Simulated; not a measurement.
Consider the formal exchange of groups at a Te–Si bond: `F[SiH2][TeH]` + `CCC(=N)N` → `N=C(N)[TeH]` + `CC[SiH2]F`.

Gas-phase electronic energies from the program, PBE0-D4/def2-TZVP geometries. CBS: MP2 limit from def2 TZ/QZ plus the TZ coupled-cluster correction, frozen cores. This one scheme is used for every species. Functionals use def2-TZVPP. B3LYP here is the variant with VWN-RPA as its local correlation; programs differ in this. Elements past krypton have def2 core potentials. For Te outer-core shells are correlated without core-valence functions, which leaves a few kJ/mol of doubt a bond. Each species was taken in one conformer, which may not be the lowest.

`F[SiH2][TeH]`:

```xyz
6

F    -0.063   -0.055    1.851
Si   -0.518   -0.173    0.322
Te    1.390   -0.554   -1.206
H    -1.400   -1.355    0.197
H    -1.214    1.087   -0.020
H     1.805    1.050   -1.143
```

`CCC(=N)N`:

```xyz
13

C     0.581   -1.112    0.968
C     0.740    0.226    0.253
C    -0.356    0.479   -0.752
N    -0.240    0.416   -2.019
N    -1.587    0.725   -0.200
H     1.396   -1.271    1.676
H    -0.361   -1.160    1.517
H     0.588   -1.935    0.250
H     1.697    0.262   -0.270
H     0.752    1.039    0.988
H     0.710    0.166   -2.275
H    -2.295    1.025   -0.850
H    -1.625    1.141    0.713
```

`N=C(N)[TeH]`:

Z-matrix (Å, degrees):
```
C
N 1 1.365
Te 1 2.164 2 110.7
N 1 1.259 2 122.3 3 -175.9
H 2 1.005 1 117.8 3 -35.4
H 2 1.010 1 114.5 3 -176.9
H 3 1.656 1 91.2 2 147.0
H 4 1.012 1 113.8 2 171.8
```

`CC[SiH2]F`:

```xyz
11

C    -0.737    0.448    1.129
C     0.286    0.652    0.013
Si    0.493   -0.822   -1.100
F     0.975   -2.082   -0.229
H    -0.454   -0.382    1.780
H    -0.831    1.340    1.753
H    -1.728    0.224    0.725
H     0.002    1.500   -0.622
H     1.267    0.907    0.430
H    -0.795   -1.202   -1.737
H     1.524   -0.582   -2.142
```

```tsv
level	ΔE (kcal/mol)	difference from CCSD(T)/CBS
PBE-D4	14.1	-1.9
r2SCAN-D4	14.8	-1.2
PBE0-D4	16.5	0.5
B3LYP-D4	14.4	-1.6
ωB97X-V	16.9	0.9
ωB97M-V	16.4	0.4
B2PLYP	14.9	-1.1
r2SCAN	14.7	-1.3
B3LYP	14.8	-1.2
SCS-MP2/def2-TZVPP	15.1	-0.9
CCSD/def2-TZVPP	16.5	0.5
CCSD(T)/def2-TZVPP	15.5	-0.5
MP2/def2-QZVPP	15.4	-0.6
SCS-MP2/def2-QZVPP	15.4	-0.6
HF/CBS(def2)	20.2	4.2
MP2/CBS(def2)	15.6	-0.4
CCSD(T)/CBS	16.0	0
```

Largest T1 diagnostic among the species: 0.014.

From PBE to PBE0 (25 % exact exchange), in def2-TZVPP and without D4, ΔE moves by +2.4 kcal/mol. In def2-TZVPP, CCSD(T) changes the Hartree–Fock value by −4.7 kcal/mol (the triples alone add −1.0 kcal/mol) and MP2 changes it by −5.0 kcal/mol.

CCSD(T)/CBS has its own doubt, a few kJ/mol and more with outer-core shells, so smaller differences from it don't rank the levels.

Wall-clock times of runs on species here (6 to 13 atoms): PBE-D4/def2-TZVPP single point (4 runs), 1.6 to 2.8 s each on 2 to 4 threads; B3LYP-D4/def2-TZVPP single point (4 runs), 2.7 to 4.9 s each on 2 to 4 threads; wB97X-V/def2-TZVPP single point (4 runs), 5 to 7.5 s each on 2 to 4 threads; MP2/def2-QZVPP single point (3 runs), 9 to 22 s each on 2 to 4 threads; CCSD(T)/def2-QZVPP single point, 43 s on one NVIDIA H100 GPU, with 2 threads; PBE0-D4/def2-TZVP vibrational analysis (3 runs), 55 s to 1.8 min each on 2 threads, plus one NVIDIA H100 GPU for one of the runs. They ran on various AMD EPYC and Arm Neoverse processors. The hosts and some GPUs were shared, and the program was a development build.
